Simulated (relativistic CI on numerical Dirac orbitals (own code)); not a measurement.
# The 46-electron sequence from Dy²⁰⁺ to At³⁹⁺

These numbers are calculated, not measured: Dirac-Coulomb-Breit CI, KLI orbitals optimised for each configuration, model QED, unscaled Slater integrals (own radial code, finite nucleus).

Configuration list (outside the closed core [Ar] 3d10): 4s²4p⁶4d¹⁰, 4s²4p⁶4d⁹4f, 4s²4p⁶4d⁹5s, 4s²4p⁶4d⁹5p, 4s²4p⁵4d¹⁰4f, 4s²4p⁶4d⁹5d, 4s4p⁶4d¹⁰4f. Double excitations out of closed p, d and f shells are left out; levels of such configurations are missing from the list, as are those of other unlisted configurations, and high levels can miss mixing partners.

Energies above each ion's lowest level, in eV. Levels are followed by their leading LS label, which can pass from one level to another where the coupling changes.

```tsv
Ion	4s²4p⁶4d¹⁰ ¹S0	4s²4p⁶4d⁹4f ³P°0	4s²4p⁶4d⁹4f ³P°1	4s²4p⁶4d⁹4f ³H°5	4s²4p⁶4d⁹4f ³H°6	4s²4p⁶4d⁹4f ³F°3	4s²4p⁶4d⁹4f ³G°4
Dy²⁰⁺	0	149.36	150.64	154.95	155.07	157.17	157.77
Ho²¹⁺	0	154.53	155.91	160.3	160.57	162.61	163.26
Er²²⁺	0	159.66	161.15	165.62	166.05	168.02	168.71
Tm²³⁺	0	164.76	166.36	170.9	171.52	173.4	174.12
Yb²⁴⁺	0	169.84	171.54	176.15	176.99	178.75	179.5
Lu²⁵⁺	0	174.89	176.71	181.38	182.44	184.08	184.85
Hf²⁶⁺	0	179.92	181.85	186.59	187.9	189.38	190.18
Ta²⁷⁺	0	184.94	186.98	191.77	193.36	194.66	195.48
W²⁸⁺	0	189.93	192.1	196.94	198.82	199.93	200.76
Re²⁹⁺	0	194.91	197.2	202.08	204.3	205.18	206.03
Os³⁰⁺	0	199.88	202.28	207.21	209.78	210.42	211.28
Ir³¹⁺	0	204.84	207.36	212.33	215.28	215.64	216.51
Pt³²⁺	0	209.78	212.43	217.44	220.79	220.85	221.73
Au³³⁺	0	214.72	217.49	222.53	226.32	226.05	226.93
Hg³⁴⁺	0	219.64	222.54	227.62	231.88	231.24	232.13
Tl³⁵⁺	0	224.56	227.58	232.69	237.46	236.42	237.31
Pb³⁶⁺	0	229.47	232.62	237.76	243.06	241.59	242.49
Bi³⁷⁺	?	?	?	?	?	?	?
At³⁹⁺	0	244.18	247.71	252.92	260.04	257.07	257.98
```

Fill in the row of Bi³⁷⁺.

4s²4p⁶4d¹⁰ ¹S0 0, 4s²4p⁶4d⁹4f ³P°0 234.38, 4s²4p⁶4d⁹4f ³P°1 237.65, 4s²4p⁶4d⁹4f ³H°5 242.82, 4s²4p⁶4d⁹4f ³H°6 248.69, 4s²4p⁶4d⁹4f ³F°3 246.76, 4s²4p⁶4d⁹4f ³G°4 247.66 (eV).

The lowest level keeps the configuration 4s²4p⁶4d¹⁰ and J = 0 throughout.

Between Z = 81 and 85 the energy of 4s²4p⁶4d⁹4f ³P°0 follows a local power law Z^1.7. For orientation: electrostatic splittings inside a shell grow about linearly with the screened charge, excitations that change n as its square, and fine structure as its fourth power; written in Z itself the exponents are larger, since the screened charge grows faster in proportion.

Timing: 19 timed runs behind this needed 0.28 to 0.43 s of wall time each (median 0.32 s), on one thread of Intel Xeon 6975P-C (Granite Rapids). The hosts were shared with other jobs, which can slow a run.
